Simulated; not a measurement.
Nudged elastic band run: ClFHInS

Input:

```yaml
crystal:
  periodic: [false, false, false]
  atoms:
    - { symbol: F, position_ang: [-1.575533, -0.465012, 1.869943] }
    - { symbol: In, position_ang: [-0.298234, -0.325799, 0.395085] }
    - { symbol: S, position_ang: [0.201441, 1.810882, -0.560881] }
    - { symbol: Cl, position_ang: [0.646176, -2.355522, -0.306712] }
    - { symbol: H, position_ang: [1.07615, 1.261751, -1.438835] }
basis:
  gaussian: { orbitals: def2-SVP }
hamiltonian:
  xc: b3lyp
  dispersion: d4
neb:
  order_check: false
  images: 7
  f_tol: 0.2
  max_iterations: 60
  final_atoms:
    - { symbol: F, position_ang: [-1.34843819, -0.1182774, 1.55089632] }
    - { symbol: In, position_ang: [-0.04544959, -0.54457966, 0.15054894] }
    - { symbol: S, position_ang: [0.84100878, 1.24113505, -1.17374563] }
    - { symbol: Cl, position_ang: [0.50322589, -2.80956825, -0.06597969] }
    - { symbol: H, position_ang: [0.09965311, 2.15759026, -0.50311994] }
  initial_path:
    images:
      - { positions_ang: [[-1.575533, -0.465012, 1.869943], [-0.298234, -0.325799, 0.395085], [0.201441, 1.810882, -0.560881], [0.646176, -2.355522, -0.306712], [1.07615, 1.261751, -1.438835]] }
      - { positions_ang: [[-1.4924003, -0.27995831, 1.60921287], [-0.22337635, -0.36182361, 0.51533106], [0.334202, 1.55275435, -0.56486473], [0.64794012, -2.40095878, -0.30976296], [0.78363453, 1.41628636, -1.29131623]] }
      - { positions_ang: [[-1.4092676, -0.09490463, 1.34848274], [-0.1485187, -0.39784823, 0.63557711], [0.466963, 1.29462669, -0.56884847], [0.64970423, -2.44639557, -0.31281392], [0.49111907, 1.57082173, -1.14379747]] }
      - { positions_ang: [[-1.3261349, 0.09014906, 1.08775261], [-0.07366105, -0.43387284, 0.75582317], [0.59972399, 1.03649904, -0.5728322], [0.65146835, -2.49183235, -0.31586488], [0.1986036, 1.72535709, -0.9962787]] }
      - { positions_ang: [[-1.2430022, 0.27520275, 0.82702248], [0.0011966, -0.46989745, 0.87606922], [0.73248499, 0.77837139, -0.57681593], [0.65323247, -2.53726913, -0.31891584], [-0.09391186, 1.87989245, -0.84875993]] }
      - { positions_ang: [[-1.2693612, 0.17683271, 1.00799094], [-0.01046495, -0.488568, 0.69468915], [0.75961594, 0.8940623, -0.72604836], [0.61573082, -2.60534391, -0.2556818], [-0.04552062, 1.9493169, -0.76234993]] }
      - { positions_ang: [[-1.2957202, 0.07846267, 1.1889594], [-0.02212649, -0.50723856, 0.51330908], [0.78674689, 1.00975322, -0.87528078], [0.57822918, -2.67341869, -0.19244776], [0.00287062, 2.01874136, -0.67593993]] }
      - { positions_ang: [[-1.3220792, -0.01990736, 1.36992786], [-0.03378804, -0.52590911, 0.33192901], [0.81387783, 1.12544413, -1.02451321], [0.54072754, -2.74149347, -0.12921373], [0.05126186, 2.08816581, -0.58952994]] }
      - { positions_ang: [[-1.34843819, -0.1182774, 1.55089632], [-0.04544959, -0.54457966, 0.15054894], [0.84100878, 1.24113505, -1.17374563], [0.50322589, -2.80956825, -0.06597969], [0.09965311, 2.15759026, -0.50311994]] }
```

Command:

```bash
$ dft run input.yaml --threads 1 --pin off --max-ram 2048MiB --backend cpu --events-out ev --progress --plain --runs-dir out
```

Output, in part (warnings, iteration lines, the closing report on the highest movable image, with atoms numbered from 0):

```
NEB end point (image 0): max|allowed force component| = 2.884e-3 eV/Å (the criterion of neb.relax_end_points is 4.000e-2)
NEB end point (image 8): max|allowed force component| = 6.238e-3 eV/Å (the criterion of neb.relax_end_points is 4.000e-2)
NEB iter   1: max|band force component| = 1.518e2 eV/Å  barrier→ = 38.5776 eV  barrier← = 38.5805 eV  Δτ_max = 0.1967 Å  (238 SCF iters)
NEB iter   2: max|band force component| = 3.132e1 eV/Å  barrier→ = 11.4351 eV  barrier← = 11.4380 eV  Δτ_max = 0.1969 Å  (247 SCF iters)
NEB iter   3: max|band force component| = 2.018e1 eV/Å  barrier→ = 5.5782 eV  barrier← = 5.5811 eV  Δτ_max = 0.1957 Å  (217 SCF iters)
NEB iter   4: max|band force component| = 1.093e1 eV/Å  barrier→ = 2.0759 eV  barrier← = 2.0787 eV  Δτ_max = 0.1989 Å  (217 SCF iters)
NEB iter   5: max|band force component| = 4.840e0 eV/Å  barrier→ = 0.6015 eV  barrier← = 0.6043 eV  Δτ_max = 0.1973 Å  (213 SCF iters)
NEB iter   6: max|band force component| = 3.060e0 eV/Å  barrier→ = 0.3970 eV  barrier← = 0.3998 eV  Δτ_max = 0.2000 Å  (211 SCF iters)
NEB iter   7: max|band force component| = 9.637e-1 eV/Å  barrier→ = 0.2573 eV  barrier← = 0.2601 eV  Δτ_max = 0.1748 Å  (208 SCF iters)
NEB iter   8: max|band force component| = 2.572e0 eV/Å  barrier→ = 0.4824 eV  barrier← = 0.4853 eV  Δτ_max = 0.0887 Å  (210 SCF iters)
NEB iter   9: max|band force component| = 5.664e-1 eV/Å  barrier→ = 0.1542 eV  barrier← = 0.1571 eV  Δτ_max = 0.1426 Å  (207 SCF iters)
NEB iter  10: max|band force component| = 1.772e-1 eV/Å  barrier→ = 0.1515 eV  barrier← = 0.1544 eV  CI = image 4  Δτ_max = 0.0000 Å  (408 SCF iters)
Total energy: -31261.00786154 eV, -1148.8208494393 hartree
Atom 0 at    -1.595797    -0.277657     1.635287 Å, force     0.100668     0.037215    -0.099982 eV/Å
Atom 1 at    -0.093160    -0.392159     0.373810 Å, force    -0.079017    -0.028895     0.113107 eV/Å
Atom 2 at     1.086532     1.557009    -0.427109 Å, force    -0.022064    -0.016621     0.017255 eV/Å
Atom 3 at     0.410687    -2.624960    -0.141041 Å, force     0.009704     0.002952    -0.020773 eV/Å
Atom 4 at     0.241738     1.664067    -1.482347 Å, force    -0.009291     0.005348    -0.009607 eV/Å
Dipole moment:     0.166670     0.307923    -0.368966 e Å
```

It converged. The threshold of 0.2 eV/Å is loose, so the images may lie well off the minimum-energy path. Another band between the same ends (7 images) ends at a top of the same energy, where a vibrational analysis finds 1 clearly imaginary mode.

Final band (atoms are numbered from 1 in the order of the input):

| image | path coordinate (Å) | energy (kJ/mol) | dihedral Cl4–In2–S3–H5 (°) |
| --- | --- | --- | --- |
| 0 | 0.00 | 0.0 | 0 |
| 1 | 0.37 | 2.4 | 24 |
| 2 | 0.74 | 8.3 | 51 |
| 3 | 1.12 | 12.9 | 69 |
| 4 | 1.49 | 14.6 | 92 |
| 5 | 1.86 | 12.4 | 114 |
| 6 | 2.23 | 7.2 | 136 |
| 7 | 2.60 | 2.0 | 157 |
| 8 | 2.97 | -0.3 | 180 |

Time of the run: 3.3 min on 1 thread of Intel(R) Xeon(R) 6975P-C (Granite Rapids) (shared host), peak memory 0.19 GiB.
